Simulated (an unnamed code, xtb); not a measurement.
Group exchange: C3H7I + H2O2 → C3H8O + HOI

Species: C3H7I `CCCI`, singlet; H2O2 (hydrogen peroxide) `OO`, singlet; C3H8O `CCCO`, singlet; HOI (hypoiodous acid) `OI`, singlet. The partners trade I for OH: C–I and O–OH bonds give way to C–OH and O–I.

Shapes, held fixed at every level: PBE0-D4/def2-TZVP. Flexible molecules stand in one conformer, not always the lowest. Programs: unnamed code, xtb 6.7.1. Electronic energies: no zero-point or thermal term.

```csv
level,kind,ΔE (kJ/mol),less CCSD(T)/def2-TZVPP,core time (sum over the molecules)
GFN1-xTB,semi-empirical,-213.7,-74.2,–
PBE-D4/def2-TZVPP,GGA,-135.3,+4.2,16 s
B3LYP-D4/def2-TZVPP,global hybrid,-144.7,-5.2,24 s
PBE0-D4/def2-TZVPP,global hybrid,-139.3,+0.2,16 s
wB97M-V/def2-TZVPP,range-separated hybrid,-144.8,-5.3,56 s
B2PLYP/def2-TZVPP,double hybrid,-149.1,-9.6,32 s
CCSD/def2-TZVPP,coupled cluster or CI,-143.7,-4.2,–
CCSD(T)/def2-TZVPP,coupled cluster or CI,-139.5,0.0,8.7 min
```

The highest level, CCSD(T)/def2-TZVPP, gives ΔE = -139.5 kJ/mol; the levels span -213.7 to -135.3. GFN1-xTB strays far from the other rows. The column of differences is taken from that level and isn't an error. No measured value is set beside it here. For atoms past krypton def2 sets carry core potentials with scalar relativity. Correlated rows may include outer-core shells of I, which these sets cover unevenly. Core time is wall time times threads, on shared x86 and Arm servers, and rough.

Cost: 37 timed runs behind this, on 1 to 4 threads of various AMD EPYC, Arm Neoverse and Intel Xeon processors (where recorded). For example: CCSD(T)/def2-TZVPP single point in the unnamed code (4 runs, 3 to 12 atoms), 1.1 s to 3 min each on 2 to 4 threads. Each time covers all that its run computed. Some hosts were shared, and the unnamed code was a development build.
